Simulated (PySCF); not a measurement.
# Electron correlation in Pt³⁺ (platinum, charge +3)

[Xe] 4f14 5d7, high-spin 4F determinant. All numbers are calculated (PySCF 2.14, the spin-free X2C one-electron Hamiltonian (Gaussian nucleus), in x2c-TZVPPall (11s7p7d3f1g, 97 functions)). Frozen: [Xe] 4f14; 7 electrons correlated.

```csv
level,correlation energy (mhartree)
CCSD,-136.26
(T),-2.71
CCSD(T),-138.97
```

Diagnostics: T1 = 0.0019, D1 = 0.0035, largest double amplitude 0.029.

Spin-orbit coupling, absent here, splits the open shell strongly.

Cost of the coupled-cluster step: about 10 core-seconds, for 7 correlated electrons.

Iterations:

```
CC2 = 0
CCSD nocc = (np.int64(5), np.int64(2)), nmo = (63, 63)
frozen orbitals [[0, 1, 2, 3, 4, 5, 6, 7, 8, 9, 10, 11, 12, 13, 14, 15, 16, 17, 18, 19, 20, 21, 22, 23, 24, 25, 26, 27, 28, 29, 30, 31, 32, 33], [0, 1, 2, 3, 4, 5, 6, 7, 8, 9, 10, 11, 12, 13, 14, 15, 16, 17, 18, 19, 20, 21, 22, 23, 24, 25, 26, 27, 28, 29, 30, 31, 32, 33]]
max_cycle = 100
direct = 0
conv_tol = 1e-08
conv_tol_normt = 1e-06
diis_space = 8
diis_start_cycle = 0
Init t2, MP2 energy = -0.130940654554308
Init E_corr(UCCSD) = -0.130940654559057
cycle = 1  E_corr(UCCSD) = -0.13516123155516  dE = -0.004220577  norm(t1,t2) = 0.0162433
cycle = 2  E_corr(UCCSD) = -0.135762274520377  dE = -0.000601042965  norm(t1,t2) = 0.00814795
cycle = 3  E_corr(UCCSD) = -0.136264498643881  dE = -0.000502224124  norm(t1,t2) = 0.00527527
cycle = 4  E_corr(UCCSD) = -0.1362538077438  dE = 1.06909001e-05  norm(t1,t2) = 0.00144053
cycle = 5  E_corr(UCCSD) = -0.136262645085253  dE = -8.83734145e-06  norm(t1,t2) = 0.000258503
cycle = 6  E_corr(UCCSD) = -0.136263569401387  dE = -9.24316134e-07  norm(t1,t2) = 4.86956e-05
cycle = 7  E_corr(UCCSD) = -0.136263185056692  dE = 3.84344694e-07  norm(t1,t2) = 1.04325e-05
cycle = 8  E_corr(UCCSD) = -0.136263232750467  dE = -4.76937748e-08  norm(t1,t2) = 1.77141e-06
cycle = 9  E_corr(UCCSD) = -0.136263231243765  dE = 1.50670224e-09  norm(t1,t2) = 3.63481e-07
UCCSD converged
E(UCCSD) = -18408.30091818081  E_corr = -0.1362632312437649
UCCSD(T) correction = -0.00270533919918593
```
